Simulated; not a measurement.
Dispersion coefficients C6 (hartree bohr^6) between ground-configuration atoms and ions, from the Casimir-Polder integral (3/pi) of alpha_A(iw) alpha_B(iw). Calculated with a radial shooting solver on a logarithmic mesh with Libxc functionals: scalar-relativistic Kohn-Sham, LDA (Slater exchange, VWN5 correlation), spin-polarised, spherical densities, finite nucleus; open shells are filled with parallel spins first (spin-orbit coupling, left out, can overturn this in heavy ions); Fermi nuclear charge, rms radius of each element as measured or else 0.836 A^(1/3) + 0.57 fm. Response by self-consistent Sternheimer equations with the Hartree and adiabatic LDA kernel, the relativistic mass of each level held fixed and spin-orbit coupling left out. For heavy and open-shell atoms this level of theory can miss by tens of per cent.

C6,K3+,Si+,Be,No
K3+,8.133,,,
Si+,24.29,98.48,,
Be,31.84,151.9,263.6,
No,78.20,345.8,589.7,1337

Static polarisabilities (bohr^3): K3+ ([Ne] 3s2 3p4) 2.995, Si+ ([Ne] 3s2 3p1) 18.82, Be ([He] 2s2) 43.77, No ([Rn] 5f14 7s2) 101.3. The combination rule 2 Ca Cb / ((alpha_b/alpha_a) Ca + (alpha_a/alpha_b) Cb) gives 23.99 for K3+-Si+, against 24.29 from the integral.

Timing: 4 timed runs behind this took 0.12 to 1.9 s of wall time each, on one thread (processor not recorded).
